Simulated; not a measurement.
**Nudged elastic band run: C$_{2}$H$_{5}$NaS**

input.yaml

```yaml
crystal:
  periodic: [false, false, false]
  atoms:
    - { symbol: C, position_ang: [0.544606, 1.277659, -0.000435] }
    - { symbol: S, position_ang: [-0.406491, 0.239076, 1.152956] }
    - { symbol: C, position_ang: [-0.805211, -1.217323, 0.147909] }
    - { symbol: Na, position_ang: [1.122845, -1.739563, -1.053939] }
    - { symbol: H, position_ang: [0.809413, 2.211407, 0.520408] }
    - { symbol: H, position_ang: [-0.041123, 1.534422, -0.898144] }
    - { symbol: H, position_ang: [1.491964, 0.792243, -0.325522] }
    - { symbol: H, position_ang: [-1.744503, -1.060429, -0.410672] }
    - { symbol: H, position_ang: [-0.9715, -2.037481, 0.867429] }
basis:
  gaussian: { orbitals: def2-SVP }
hamiltonian:
  xc: b3lyp
neb:
  order_check: false
  images: 7
  f_tol: 0.05
  max_iterations: 49
  final_atoms:
    - { symbol: C, position_ang: [0.43769608, 1.31530371, -0.08913687] }
    - { symbol: S, position_ang: [-0.72724967, 0.36984026, 0.94171954] }
    - { symbol: C, position_ang: [-0.73207748, -1.26189819, 0.14951419] }
    - { symbol: Na, position_ang: [1.48428825, -1.74651871, -0.38542542] }
    - { symbol: H, position_ang: [1.46779405, 0.89544066, -0.0577862] }
    - { symbol: H, position_ang: [0.4839524, 2.34371559, 0.3026605] }
    - { symbol: H, position_ang: [0.11046417, 1.35847109, -1.1408004] }
    - { symbol: H, position_ang: [-1.48557327, -1.30164369, -0.65658609] }
    - { symbol: H, position_ang: [-1.03929453, -1.9726997, 0.93583074] }
  initial_path:
    images:
      - { positions_ang: [[0.544606, 1.277659, -0.000435], [-0.406491, 0.239076, 1.152956], [-0.805211, -1.217323, 0.147909], [1.122845, -1.739563, -1.053939], [0.809413, 2.211407, 0.520408], [-0.041123, 1.534422, -0.898144], [1.491964, 0.792243, -0.325522], [-1.744503, -1.060429, -0.410672], [-0.9715, -2.037481, 0.867429]] }
      - { positions_ang: [[0.51546075, 1.28572532, -0.01764586], [-0.44031966, 0.25032473, 1.13028722], [-0.77647738, -1.22084183, 0.14087717], [1.21576821, -1.76985322, -0.92260336], [0.93468763, 2.06900058, 0.50750176], [-0.07231773, 1.69331659, -0.76663689], [1.29972318, 0.77518928, -0.48199607], [-1.68664559, -1.06591643, -0.45533108], [-0.98987941, -2.01693402, 0.86553712]] }
      - { positions_ang: [[0.48631551, 1.29379163, -0.03485671], [-0.47414832, 0.26157346, 1.10761845], [-0.74774377, -1.22436065, 0.13384533], [1.30869142, -1.80014344, -0.79126772], [1.05996226, 1.92659415, 0.49459551], [-0.10351246, 1.85221117, -0.63512979], [1.10748236, 0.75813556, -0.63847015], [-1.62878818, -1.07140385, -0.49999016], [-1.00825882, -1.99638704, 0.86364523]] }
      - { positions_ang: [[0.45717026, 1.30185795, -0.05206757], [-0.50797698, 0.27282219, 1.08494967], [-0.71901015, -1.22787948, 0.1268135], [1.40161464, -1.83043366, -0.65993208], [1.18523688, 1.78418773, 0.48168927], [-0.13470719, 2.01110576, -0.50362268], [0.91524154, 0.74108185, -0.79494422], [-1.57093077, -1.07689128, -0.54464924], [-1.02663823, -1.97584006, 0.86175335]] }
      - { positions_ang: [[0.42802502, 1.30992427, -0.06927842], [-0.54180564, 0.28407092, 1.06228089], [-0.69027654, -1.23139831, 0.11978166], [1.49453785, -1.86072388, -0.52859644], [1.31051151, 1.64178131, 0.46878303], [-0.16590193, 2.17000034, -0.37211557], [0.72300072, 0.72402813, -0.9514183], [-1.51307336, -1.0823787, -0.58930832], [-1.04501764, -1.95529308, 0.85986147]] }
      - { positions_ang: [[0.43044278, 1.31126913, -0.07424303], [-0.58816665, 0.30551325, 1.03214056], [-0.70072677, -1.23902328, 0.1272148], [1.49197545, -1.83217258, -0.49280368], [1.34983215, 1.45519614, 0.33714072], [-0.00343834, 2.21342915, -0.20342156], [0.56986659, 0.88263887, -0.99876383], [-1.50619834, -1.13719495, -0.60612777], [-1.04358686, -1.95964473, 0.87885379]] }
      - { positions_ang: [[0.43286055, 1.31261399, -0.07920764], [-0.63452766, 0.32695559, 1.00200022], [-0.71117701, -1.24664825, 0.13464793], [1.48941305, -1.80362129, -0.45701093], [1.38915278, 1.26861098, 0.20549842], [0.15902524, 2.25685796, -0.03472754], [0.41673245, 1.04124961, -1.04610935], [-1.49932331, -1.1920112, -0.62294721], [-1.04215609, -1.96399639, 0.8978461]] }
      - { positions_ang: [[0.43527831, 1.31395885, -0.08417225], [-0.68088867, 0.34839793, 0.97185988], [-0.72162724, -1.25427322, 0.14208106], [1.48685065, -1.77507, -0.42121817], [1.42847342, 1.08202582, 0.07385611], [0.32148882, 2.30028677, 0.13396648], [0.26359831, 1.19986035, -1.09345488], [-1.49244829, -1.24682745, -0.63976665], [-1.04072531, -1.96834804, 0.91683842]] }
      - { positions_ang: [[0.43769608, 1.31530371, -0.08913687], [-0.72724967, 0.36984026, 0.94171954], [-0.73207748, -1.26189819, 0.14951419], [1.48428825, -1.74651871, -0.38542542], [1.46779405, 0.89544066, -0.0577862], [0.4839524, 2.34371559, 0.3026605], [0.11046417, 1.35847109, -1.1408004], [-1.48557327, -1.30164369, -0.65658609], [-1.03929453, -1.9726997, 0.93583074]] }
```

Launched with:

```bash
$ dft run input.yaml --threads 1 --pin off --max-ram 2048MiB --backend cpu --events-out ev --progress --plain --runs-dir out
```

Output, in part (warnings, iteration lines, the closing report on the highest movable image, with atoms numbered from 0):

```
NEB end point (image 0): max|allowed force component| = 9.970e-3 eV/Å (the criterion of neb.relax_end_points is 1.000e-2)
NEB end point (image 8): max|allowed force component| = 1.208e-2 eV/Å (the criterion of neb.relax_end_points is 1.000e-2)
NEB iter   1: max|band force component| = 5.197e0 eV/Å  barrier→ = 0.8227 eV  barrier← = 0.8227 eV  Δτ_max = 0.1504 Å  (243 SCF iters)
NEB iter   2: max|band force component| = 1.042e0 eV/Å  barrier→ = 0.1458 eV  barrier← = 0.1458 eV  Δτ_max = 0.0741 Å  (209 SCF iters)
NEB iter   3: max|band force component| = 2.786e-1 eV/Å  barrier→ = 0.1123 eV  barrier← = 0.1123 eV  CI = image 5  Δτ_max = 0.1166 Å  (210 SCF iters)
NEB iter   4: max|band force component| = 9.721e-2 eV/Å  barrier→ = 0.1128 eV  barrier← = 0.1128 eV  CI = image 5  Δτ_max = 0.0421 Å  (206 SCF iters)
NEB iter   5: max|band force component| = 8.148e-2 eV/Å  barrier→ = 0.1123 eV  barrier← = 0.1123 eV  CI = image 5  Δτ_max = 0.0674 Å  (203 SCF iters)
NEB iter   6: max|band force component| = 2.872e-2 eV/Å  barrier→ = 0.1119 eV  barrier← = 0.1119 eV  CI = image 5  Δτ_max = 0.0000 Å  (408 SCF iters)
Total energy: -17400.44508482 eV, -639.4545624217 hartree
Atom 0 at     0.468431     1.346878    -0.042223 Å, force     0.002843     0.001382     0.016647 eV/Å
Atom 1 at    -0.570402     0.291065     1.045522 Å, force     0.002929     0.011352     0.001926 eV/Å
Atom 2 at    -0.744681    -1.264185     0.113793 Å, force    -0.005395    -0.012064    -0.006431 eV/Å
Atom 3 at     1.400413    -1.847751    -0.566914 Å, force    -0.003186     0.001305     0.003425 eV/Å
Atom 4 at     1.415895     1.627031     0.451560 Å, force    -0.004454    -0.001021    -0.003500 eV/Å
Atom 5 at    -0.062725     2.271664    -0.316995 Å, force     0.003333    -0.005962    -0.002975 eV/Å
Atom 6 at     0.687636     0.798456    -0.973476 Å, force    -0.002320     0.003589    -0.008226 eV/Å
Atom 7 at    -1.591737    -1.205732    -0.591124 Å, force     0.001620     0.000660     0.000489 eV/Å
Atom 8 at    -1.002830    -2.017414     0.879847 Å, force     0.004630     0.000759    -0.001357 eV/Å
Dipole moment:     1.104652    -0.475763    -0.511077 e Å
```

The forces met the threshold. A vibrational analysis at the climbing image gives one clearly imaginary mode, 208i cm⁻¹: a first-order saddle point.

Final band (atoms are numbered from 1 in the order of the input):

```
image  path coordinate (Å)  energy (eV)  dihedral H7–C1–S2–C3 (°)
    0                 0.00        0.000                       -63
    1                 0.40        0.004                       -57
    2                 0.81        0.018                       -48
    3                 1.21        0.049                       -34
    4                 1.61        0.092                       -17
    5                 2.02        0.112                         2
    6                 2.57        0.072                        27
    7                 3.12        0.011                        49
    8                 3.67        0.000                        59
```

Time of the run: 3.2 min on 1 thread of Arm Neoverse V1, on a shared host, peak memory 0.17 GiB.
